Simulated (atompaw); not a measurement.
Pseudopotential generation for tantalum: PAW (atompaw), PBE, scalar-relativistic.

tantalum, PAW, made with atompaw 4.2.0.5 (PBE, scalar-relativistic). Core [Xe] 4f14, reference 5d3 6s1 6p1. Waves: 6s (bound): rc 3.00 bohr; 6s channel at 0.6 Ry: rc 2.70 bohr; 6p (bound): rc 3.00 bohr; 6p channel at 4.25 Ry: rc 3.00 bohr; 5d (bound): rc 3.00 bohr; 5d channel at 0.3 Ry: rc 2.45 bohr. Local part: troulliermartins scheme with l = 3 at 0.5 Ry, radius 2.85 bohr. Core correction: smooth core density matched at 1.95 bohr. Augmentation charge: besselshape compensation charge, radius 2.80 bohr; PAW radius 3.00 bohr; waves and projectors: custom polynom vanderbiltortho.

All-electron outer shells of the reference configuration (PBE, scalar-relativistic, ld1.x):

| shell | level (eV) | outermost node (bohr) | outermost maximum (bohr) |
| --- | --- | --- | --- |
| 5p | -40.93 | 0.58 | 1.13 |
| 4f | -26.23 | – | 0.44 |
| 6s | -6.41 | 1.32 | 2.74 |
| 5d | -4.89 | 0.65 | 1.56 |
| 6p | -2.10 | 1.59 | 3.75 |

(1) Estimate the cutoffs (Ry, on a coarse ladder) from which the occupation-weighted sum of valence levels, in a spherical-Bessel basis at the reference potential, stays within 10 and 1 mRy of its value at 400 Ry.

(2) Does the potential have ghost states?

(3) Is the overlap operator S = 1 + Σ q|β⟩⟨β| positive definite (Bessel basis up to 400 Ry)?

(4) Which valence shell sets the plane-wave cutoff?

Answers

(1) 10 Ry and 18 Ry.

(2) Ghost state, extra bound levels that the all-electron valence spectrum of the same l lacks: p at -40.8 eV. A true bound ghost makes a file unfit for plane-wave use.

(3) Yes: its lowest eigenvalue is 0.12 (p channel).

(4) 5d: its level needs 10 Ry to come within 1 mRy, against 6 Ry for 6s.

The atompaw run behind this took 16 s of wall time on one thread (processor not recorded).
